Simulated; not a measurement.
Pm, configuration [Xe] 4f5 6s1 7d1 (not the ground configuration).

All-electron calculation, scalar-relativistic Kohn-Sham, SCAN, spin-polarised, spherical densities, finite nucleus; open shells are filled with parallel spins first (spin-orbit coupling, left out, can overturn this in heavy ions); meta-GGA in the generalised Kohn-Sham scheme; Fermi nuclear charge, rms radius 4.962 fm. Program: a radial shooting solver on a logarithmic mesh with Libxc functionals.

Energy parts (eV):
part                      energy
total                 -272702.94
kinetic                290850.11
electron-nucleus      -662793.91
Hartree                105495.80
exchange-correlation    -6254.93

Orbitals (lengths in bohr, moments of r in powers of bohr; r(max) is where P^2 peaks; r(90%) holds 90 % of the orbital's charge):
orbital  occ.  eigenvalue (eV)      <r^2>      <r>   r(max)  r(90%)
1s up       1        -45091.58  0.0007319  0.02318  0.01479  0.0419
1s down     1        -45091.56  0.0007319  0.02318  0.01479  0.0419
2s up       1        -7355.430    0.01155  0.09890  0.08371   0.153
2s down     1        -7355.373    0.01155  0.09890  0.08371   0.153
2p up       3        -6564.930   0.009262  0.08710  0.06763   0.142
2p down     3        -6564.888   0.009262  0.08710  0.06763   0.142
3s up       1        -1616.481    0.07732   0.2601   0.2382   0.382
3s down     1        -1614.717    0.07720   0.2599   0.2381   0.381
3p up       3        -1366.393    0.07753   0.2586   0.2336   0.387
3p down     3        -1364.576    0.07737   0.2584   0.2335   0.387
3d up       5        -1024.000    0.06579   0.2364   0.1921   0.369
3d down     5        -1022.511    0.06561   0.2361   0.1920   0.368
4s up       1        -329.7926     0.3965   0.5930   0.5525   0.851
4s down     1        -325.2804     0.3966   0.5930   0.5520   0.851
4p up       3        -247.3399     0.4480   0.6278   0.5764   0.913
4p down     3        -242.7307     0.4482   0.6279   0.5759   0.913
4d up       5        -130.7615     0.5503   0.6888   0.6030    1.04
4d down     5        -125.9091     0.5523   0.6895   0.6025    1.04
4f up       5          -7.7451      1.451    1.031   0.6365    1.81
5s up       1         -47.4587      2.308    1.431    1.277    2.07
5s down     1         -45.9120      2.412    1.464    1.304    2.12
5p up       3         -27.7683      3.256    1.691    1.458    2.49
5p down     3         -26.5119      3.298    1.706    1.477    2.50
6s up       1          -7.4352      16.93    3.878    3.427    5.63
7d up       1          -0.5097      534.6    21.86    22.49    30.3

The highest occupied level is 7d up at -0.510 eV. Summed over all electrons, <r^2> = 593.5 bohr^2, which gives a Langevin (diamagnetic) susceptibility term of -470 x 10^-6 cm^3/mol. The electron density at the nucleus is 5.136e+05 e/bohr^3 (large components only).

Empty levels of this run are not shown, since the potential may be unsettled where no density lies.

Run time: the calculation behind this took 0.38 s of wall time on one thread (processor not recorded).
